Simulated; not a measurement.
Reactions of `C=N[SiH2][TeH]`.

Program: an electronic-structure code. Geometries: PBE0-D4/def2-TZVP. ΔE: electronic, gas phase. CBS: MP2 limit from def2 TZ/QZ plus the TZ coupled-cluster correction, frozen cores. This one scheme is used for every species. Functionals use def2-TZVPP. Elements past krypton have def2 core potentials. For Ga, Te outer-core shells are correlated without core-valence functions, which leaves a few kJ/mol of doubt a bond. Scalar relativity is left out up to krypton. One conformer a species, not always the lowest.

```json
{"reaction": "`C=N[SiH2][TeH]` + `ClCCl` → `C=N[SiH2]Cl` + `ClC[TeH]`", "CCSD(T)/CBS(def2) (eV)": "-0.69"}
{"reaction": "`C=N[SiH2][TeH]` + `NCS` → `N[SiH2][TeH]` + `C=NCS`", "CCSD(T)/CBS(def2) (eV)": "-0.34"}
{"reaction": "`C=N[SiH2][TeH]` + `FCS` → `C=N[SiH2]S` + `FC[TeH]`", "CCSD(T)/CBS(def2) (eV)": "?"}
{"reaction": "`C=N[SiH2][TeH]` + `[CH3][Ga]([CH3])[NH2]` → `[CH3][Ga]([CH3])[TeH]` + `C=N[SiH2]N`", "CCSD(T)/CBS(def2) (eV)": "-0.61"}
{"reaction": "`C=N[SiH2][TeH]` + `BC#CN` → `NC#C[TeH]` + `B[SiH2]N=C`", "CCSD(T)/CBS(def2) (eV)": "?"}
{"reaction": "`C=N[SiH2][TeH]` + `O=CC(F)S` → `O=CC(F)[TeH]` + `C=N[SiH2]S`", "CCSD(T)/CBS(def2) (eV)": "-0.05"}
{"reaction": "`C=N[SiH2][TeH]` + `FC#CF` → `FC#C[TeH]` + `C=N[SiH2]F`", "CCSD(T)/CBS(def2) (eV)": "-2.25"}
{"reaction": "`C=N[SiH2][TeH]` + `BBCl` → `B[SiH2]N=C` + `ClB[TeH]`", "CCSD(T)/CBS(def2) (eV)": "?"}
{"reaction": "`C=N[SiH2][TeH]` + `CCC[SiH2]O` → `C=N[SiH2][SiH2]O` + `CCC[TeH]`", "CCSD(T)/CBS(def2) (eV)": "1.11"}
{"reaction": "`C=N[SiH2][TeH]` + `CC(F)[SiH2]N` → `N[SiH2]C(F)[TeH]` + `C=N[SiH2]C`", "CCSD(T)/CBS(def2) (eV)": "0.60"}
```

Fill in the missing values. (Estimate.)

Computed: `C=N[SiH2][TeH]` + `FCS` → `C=N[SiH2]S` + `FC[TeH]`: +0.06 eV; `C=N[SiH2][TeH]` + `BC#CN` → `NC#C[TeH]` + `B[SiH2]N=C`: +2.06 eV; `C=N[SiH2][TeH]` + `BBCl` → `B[SiH2]N=C` + `ClB[TeH]`: +0.22 eV.

Largest T1 diagnostic: 0.015, for `BC#CN`.

Wall times of runs on species here (4 to 15 atoms): PBE0-D4/def2-TZVPP single point (29 runs), 1.4 to 7 s each; PBE0-D4/def2-TZVP vibrational analysis (24 runs), 12 s to 3 min each. They ran on 2 to 4 threads of various AMD EPYC, Arm Neoverse and Intel Xeon processors (where recorded). Some hosts were shared, so the times are rough. The program was a development build.
